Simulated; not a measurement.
Reaction (cleavage of the Al–Si bond): `C#C[SiH](O)[AlH][CH3]` + `C#CO` → `C#C[O][AlH][CH3]` + `C#C[SiH2]O`

Calculated with an electronic-structure code (gas phase, PBE0-D4/def2-TZVP geometries, no zero-point term in ΔE). CBS: MP2 limit from def2 TZ/QZ plus the TZ coupled-cluster correction, frozen cores. This one scheme is used for every species. Functionals use def2-TZVPP. Each species was taken in one conformer, which may not be the lowest.

(1) Is it downhill or uphill in electronic energy at CCSD(T)/CBS, and by how much? (Estimate.)

(2) What do these levels give: ωB97X-V, ωB97M-V, MP2/def2-TZVPP, CCSD/def2-TZVPP, SCS-MP2/def2-QZVPP, HF/CBS(def2)? (An estimate is asked.)

Largest T1 diagnostic among the species: 0.013.

## Answers

(1) Computed: Downhill: ΔE = -41.1 kcal/mol.

(2) The program gave: ωB97X-V -40.4, ωB97M-V -41.9, MP2/def2-TZVPP -43.4, CCSD/def2-TZVPP -41.5, SCS-MP2/def2-QZVPP -43.8, HF/CBS(def2) -45.9 kcal/mol.

In def2-TZVPP, CCSD(T) changes the Hartree–Fock value by +4.3 kcal/mol (the triples alone add +0.5 kcal/mol) and MP2 changes it by +1.9 kcal/mol. From PBE to PBE0 (25 % exact exchange), in def2-TZVPP and without D4, ΔE moves by −1.2 kcal/mol.

Wall times of runs on species here (5 to 13 atoms): PBE0-D4/def2-TZVPP single point (4 runs), 0.45 to 4.3 s each; CCSD(T)/def2-TZVPP single point (4 runs), 2.7 s to 16 min each. They ran on 2 to 4 threads of Arm Neoverse V1 or Arm Neoverse V2. The hosts were shared, so the times are rough. The program was a development build.
